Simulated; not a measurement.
No45+, configuration [Kr] 4d10 4f11. All-electron calculation, Dirac Kohn-Sham, PBE, spin-unpolarised, spherical densities, point nucleus; open shells are shared between the two j in proportion to 2j + 1. Program: a radial shooting solver on a logarithmic mesh with Libxc functionals.

Unscreened Slater integrals over Kohn-Sham orbitals (hartree). Large and small components are both included.

integral           value
F0(4f7/2,4f7/2)   3.2768
F2(4f7/2,4f7/2)   1.7442
F4(4f7/2,4f7/2)   1.1404
F6(4f7/2,4f7/2)  0.83508
F0(4f7/2,4f5/2)   3.3023
F2(4f7/2,4f5/2)   1.7535
F4(4f7/2,4f5/2)   1.1455
G2(4f7/2,4f5/2)   1.7294
G4(4f7/2,4f5/2)   1.1304
G6(4f7/2,4f5/2)  0.82769
F0(4f7/2,4d5/2)   3.1197
F2(4f7/2,4d5/2)   1.5507
F4(4f7/2,4d5/2)   1.0054
G1(4f7/2,4d5/2)   1.5855
G3(4f7/2,4d5/2)   1.0936
G5(4f7/2,4d5/2)  0.80330
F0(4f7/2,4d3/2)   3.1765
F2(4f7/2,4d3/2)   1.5895
G3(4f7/2,4d3/2)   1.1345
G5(4f7/2,4d3/2)  0.82988
F0(4f5/2,4f5/2)   3.3287
F2(4f5/2,4f5/2)   1.7640
F4(4f5/2,4f5/2)   1.1515
F0(4f5/2,4d5/2)   3.1412
F2(4f5/2,4d5/2)   1.5500
F4(4f5/2,4d5/2)   1.0012
G1(4f5/2,4d5/2)   1.5623
G3(4f5/2,4d5/2)   1.0782
G5(4f5/2,4d5/2)  0.79211
F0(4f5/2,4d3/2)   3.1994
F2(4f5/2,4d3/2)   1.5903
G1(4f5/2,4d3/2)   1.6625
G3(4f5/2,4d3/2)   1.1365
F0(4d5/2,4d5/2)   3.0348
F2(4d5/2,4d5/2)   1.5437
F4(4d5/2,4d5/2)   1.0480
F0(4d5/2,4d3/2)   3.0843
F2(4d5/2,4d3/2)   1.5622
G2(4d5/2,4d3/2)   1.5457
G4(4d5/2,4d3/2)   1.0500
F0(4d3/2,4d3/2)   3.1375
F2(4d3/2,4d3/2)   1.5870

Run time: the calculation behind this took 0.14 s of wall time on one thread (processor not recorded).
